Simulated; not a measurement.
Total energies of Cu(NCMe)(SMe) (C3H6CuNS) from the program at HSE06-D4/def2-TZVPD, gas phase (1 Eh = 27.2114 eV = 2625.5 kJ/mol). The reference geometry is relaxed at r2SCAN-D4/def2-SVP.

```tsv
atom	x (Å)	y (Å)	z (Å)
Cu1	0.402	-0.155	1.031
N2	0.863	0.054	-0.714
C3	1.157	0.188	-1.834
C4	1.527	0.353	-3.222
H5	2.609	0.188	-3.343
H6	1.285	1.370	-3.568
H7	0.989	-0.373	-3.852
S8	-0.065	-0.406	3.091
C9	-1.900	-0.316	3.085
H10	-2.269	0.655	2.719
H11	-2.243	-0.438	4.124
H12	-2.355	-1.118	2.483
```

```
                 state   geometry  energy (Eh)
      charge 0 singlet  reference  -2210.91150
     charge -1 doublet  reference  -2210.90241
free Cu atom (doublet)          –  -1640.24146
 free N atom (quartet)          –    -54.54106
 free C atom (triplet)          –    -37.80305
 free H atom (doublet)          –     -0.50075
 free S atom (triplet)          –   -397.96678
```

HSE06 is defined as in plane-wave codes, on full-range PBE exchange.

**Question.** Work out the vertical electron affinity, to the doublet.

**Answer.** E(charge 0 singlet) − E(charge -1 doublet) = -2210.91150 − (-2210.90241) = -0.00909 Eh = -0.25 eV; negative, so the extra electron isn't bound.

**Question.** What is the binding energy per atom against free atoms?

**Answer.** Atoms: 1 × (-1640.24146) + 1 × (-54.54106) + 3 × (-37.80305) + 6 × (-0.50075) + 1 × (-397.96678) = -2209.16295 Eh. Binding: -2209.16295 − (-2210.91150) = 1.74855 Eh = 47.58 eV, or 3.97 eV for each of 12 atoms (no zero-point energy, no counterpoise term).

At HSE06-D4/def2-TZVPD the highest occupied level of the charge -1 doublet lies above zero (up to 1.66 eV). By energy differences it is unbound by 0.25 eV (vertical, to the charge 0 singlet, at HSE06-D4/def2-TZVPD) and held by the finite basis.

Timing: of two timed runs behind this (inputs of 12 atoms), the shorter took 7.5 s of wall time and the longer 43 s, on 4 threads of Arm Neoverse V2. Launch command: `dft run in.yaml --threads 4 --pin off --events-out ev --progress --plain --max-ram 4787MiB`. The hosts were shared with other jobs. The program was a development build.
